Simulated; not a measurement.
Born–Oppenheimer molecular dynamics of AlBH$_{5}$NS (9 atoms, charge 0, multiplicity 1). It starts at the highest image of a converged band. Of that band: The profile has 2 maxima (images 3, 6) with wells between them (image 4): this band takes more than one step, which may be the mechanism or a detour left from its start path. Neighbouring images differ by up to 1.7 eV, so the band resolves the path poorly. A vibrational analysis at the climbing image gives one clearly imaginary mode, 1283i cm⁻¹: a first-order saddle point.

Computed with RKS PBE/def2-mTZVP.

* ensemble: NVE (velocity Verlet)
* time step: 0.5 fs
* steps asked: 200
* starting velocities drawn for: 300 K
* seed: 2811

Frames 5 fs apart, positions in Å, forces in eV/Å.

Velocities at 5.0 fs (Å/ps):

```
B 1.92 0.93 1.88
S -2.08 1.32 1.42
Al 2.20 0.11 -1.73
N -2.66 -1.81 -2.49
H -17.70 -21.49 1.63
H 28.93 0.16 -23.50
H 8.81 -24.72 38.09
H -0.67 6.02 9.30
H 4.55 10.28 -9.93
```

```xyz
9
Properties=species:S:1:pos:R:3:forces:R:3 time_fs=5.0 energy_less_start_eV=-0.012 T=314
B -1.776 0.777 0.008 -0.43 -0.01 0.81
S -1.204 0.425 1.664 0.23 -0.24 0.05
Al 0.540 -1.022 1.169 0.70 0.72 -0.61
N 1.318 -0.499 -0.494 -0.32 0.13 0.22
H -2.797 1.390 -0.069 -0.03 0.22 -0.07
H -1.237 0.361 -0.938 0.40 -0.26 -0.75
H 2.273 -0.780 0.889 -0.49 -0.38 0.66
H 1.833 -1.232 -0.989 0.09 0.12 -0.19
H 1.270 0.371 -1.051 -0.14 -0.31 -0.13
9
Properties=species:S:1:pos:R:3:forces:R:3 time_fs=10.0 energy_less_start_eV=-0.358 T=697
B -1.767 0.778 0.015 0.20 -0.63 -1.20
S -1.214 0.431 1.672 0.41 -0.55 0.17
Al 0.554 -1.017 1.156 1.02 1.46 -1.24
N 1.299 -0.502 -0.506 -0.28 -0.50 0.18
H -2.863 1.300 -0.071 0.48 0.08 -0.08
H -1.119 0.384 -1.023 -0.85 0.53 1.22
H 2.253 -0.962 1.177 -0.55 -0.67 1.06
H 1.867 -1.218 -0.982 -0.01 0.29 0.15
H 1.268 0.338 -1.085 -0.43 0.00 -0.25
9
Properties=species:S:1:pos:R:3:forces:R:3 time_fs=15.0 energy_less_start_eV=-1.348 T=1790
B -1.757 0.767 0.004 -0.88 0.14 1.39
S -1.220 0.432 1.680 0.58 -0.92 0.04
Al 0.578 -0.999 1.133 0.99 2.01 -1.17
N 1.276 -0.510 -0.513 -0.29 0.04 0.13
H -2.843 1.241 -0.090 -0.15 0.35 -0.03
H -1.143 0.496 -0.911 0.84 -0.45 -1.33
H 2.097 -1.298 1.701 -0.89 -0.56 0.53
H 1.918 -1.163 -0.958 0.30 -0.13 0.07
H 1.165 0.283 -1.166 -0.53 -0.48 0.38
9
Properties=species:S:1:pos:R:3:forces:R:3 time_fs=20.0 energy_less_start_eV=-1.870 T=2366
B -1.759 0.756 0.012 0.33 0.08 -0.42
S -1.222 0.426 1.689 0.68 -1.00 -0.29
Al 0.610 -0.965 1.102 0.65 0.92 1.12
N 1.249 -0.523 -0.517 0.86 -1.18 0.38
H -2.839 1.254 -0.119 -0.03 0.11 0.00
H -1.058 0.547 -0.980 -0.54 -0.01 0.56
H 1.719 -1.744 2.317 -1.36 0.58 -1.35
H 2.012 -1.103 -0.904 -0.31 0.44 0.09
H 0.949 0.165 -1.195 -0.29 0.06 -0.08
9
Properties=species:S:1:pos:R:3:forces:R:3 time_fs=25.0 energy_less_start_eV=-1.493 T=1950
B -1.759 0.749 0.017 0.10 0.50 -0.41
S -1.219 0.413 1.696 0.65 -0.76 -0.69
Al 0.647 -0.922 1.080 -1.20 -0.37 3.13
N 1.232 -0.549 -0.517 -0.12 0.16 -0.48
H -2.837 1.291 -0.147 0.31 -0.23 0.10
H -1.049 0.576 -0.988 -0.61 -0.04 0.65
H 1.053 -2.061 2.639 -0.20 1.28 -2.13
H 2.076 -0.979 -0.861 0.30 0.01 -0.67
H 0.680 0.006 -1.202 0.76 -0.56 0.50
9
Properties=species:S:1:pos:R:3:forces:R:3 time_fs=30.0 energy_less_start_eV=-1.306 T=1744
B -1.759 0.752 0.019 -0.50 0.51 1.67
S -1.211 0.395 1.697 0.55 -0.25 -0.90
Al 0.674 -0.882 1.085 -2.61 -0.85 3.18
N 1.222 -0.580 -0.522 1.95 -0.69 -0.40
H -2.793 1.291 -0.153 -0.58 0.12 0.10
H -1.130 0.583 -0.914 0.97 -0.44 -1.34
H 0.342 -2.091 2.474 1.16 1.00 -1.60
H 2.142 -0.818 -0.933 -0.85 0.19 -0.04
H 0.536 -0.219 -1.159 -0.09 0.42 -0.68
9
Properties=species:S:1:pos:R:3:forces:R:3 time_fs=35.0 energy_less_start_eV=-1.021 T=1428
B -1.765 0.765 0.045 0.39 0.12 -1.14
S -1.199 0.375 1.692 0.24 0.67 -0.49
Al 0.678 -0.849 1.115 -1.97 0.30 0.04
N 1.233 -0.617 -0.537 -0.55 -0.04 -0.59
H -2.841 1.299 -0.132 0.19 -0.25 0.16
H -1.084 0.518 -1.016 -0.80 0.31 1.18
H -0.116 -1.919 1.958 1.17 -1.06 0.40
H 2.098 -0.637 -1.045 0.54 -0.17 -0.14
H 0.444 -0.399 -1.188 0.78 0.11 0.58
9
Properties=species:S:1:pos:R:3:forces:R:3 time_fs=40.0 energy_less_start_eV=-0.613 T=978
B -1.766 0.782 0.053 -0.51 0.12 0.22
S -1.185 0.360 1.684 -0.10 1.25 0.33
Al 0.666 -0.814 1.148 -1.15 0.13 -1.63
N 1.248 -0.657 -0.560 1.56 -0.15 0.33
H -2.867 1.262 -0.075 0.12 -0.11 0.16
H -1.167 0.507 -0.925 0.30 0.08 -0.43
H -0.315 -1.975 1.494 0.85 -1.47 0.67
H 2.087 -0.487 -1.140 -0.36 -0.18 0.81
H 0.453 -0.529 -1.160 -0.72 0.33 -0.47
9
Properties=species:S:1:pos:R:3:forces:R:3 time_fs=45.0 energy_less_start_eV=-0.493 T=845
B -1.775 0.801 0.066 0.14 -0.48 0.19
S -1.172 0.353 1.678 -0.45 1.18 0.90
Al 0.643 -0.778 1.166 -1.31 -2.16 -2.45
N 1.276 -0.700 -0.579 -1.02 -0.22 0.79
H -2.880 1.205 0.018 -0.43 0.29 0.01
H -1.193 0.515 -0.922 0.22 0.20 -0.41
H -0.290 -2.327 1.198 1.51 0.82 0.63
H 2.062 -0.362 -1.107 0.47 0.26 -0.05
H 0.409 -0.598 -1.161 0.87 0.11 0.39
9
Properties=species:S:1:pos:R:3:forces:R:3 time_fs=50.0 energy_less_start_eV=-0.545 T=904
B -1.785 0.811 0.082 -0.11 -0.42 -1.25
S -1.162 0.356 1.679 -0.81 1.05 1.16
Al 0.609 -0.762 1.163 -0.09 -3.01 -2.72
N 1.300 -0.745 -0.583 1.39 0.44 1.28
H -2.949 1.198 0.112 0.64 -0.03 -0.19
H -1.170 0.569 -1.004 -0.70 0.50 1.14
H 0.070 -2.519 1.058 0.82 1.46 0.95
H 2.073 -0.215 -1.033 -0.60 -0.28 0.38
H 0.468 -0.628 -1.139 -0.56 0.30 -0.75
9
Properties=species:S:1:pos:R:3:forces:R:3 time_fs=55.0 energy_less_start_eV=-1.041 T=1451
B -1.798 0.813 0.079 -0.78 0.09 1.57
S -1.159 0.366 1.687 -0.85 0.73 0.90
Al 0.574 -0.770 1.136 0.95 -2.01 -2.22
N 1.335 -0.783 -0.571 -0.94 0.97 -0.13
H -2.914 1.199 0.166 -0.31 0.21 -0.19
H -1.257 0.720 -0.910 0.91 -0.17 -1.49
H 0.622 -2.398 1.142 -0.08 0.23 1.21
H 2.009 -0.092 -0.900 0.35 0.12 -0.08
H 0.507 -0.609 -1.208 0.76 -0.18 0.43
9
Properties=species:S:1:pos:R:3:forces:R:3 time_fs=60.0 energy_less_start_eV=-1.438 T=1889
B -1.822 0.816 0.095 0.38 0.52 -0.75
S -1.161 0.382 1.703 -0.62 0.19 0.48
Al 0.547 -0.797 1.089 1.42 -1.36 -1.05
N 1.362 -0.803 -0.557 0.29 1.60 -0.08
H -2.932 1.242 0.175 -0.19 0.03 -0.17
H -1.223 0.849 -1.002 -0.39 -0.33 0.98
H 1.178 -2.207 1.513 -0.40 0.15 1.03
H 1.987 0.012 -0.762 0.05 -0.66 0.27
H 0.642 -0.615 -1.249 -0.55 -0.14 -0.70
```

Of the whole run (100 fs, mean temperature of the second half 1463 K): The conserved energy stayed within 0.2 meV per atom of its start (net change 0.0099 meV per atom), so the integration is sound. The system heated up, since it started high on the potential surface and ran downhill. A run of 0.1 ps of so small a system gives no equilibrium averages. The orbitals stay closed-shell, which can raise the energy where a bond breaks towards radicals; this wasn't checked here.

The run took 5.3 min on 2 threads of Arm Neoverse V1, on a shared host, peak memory 0.13 GiB.
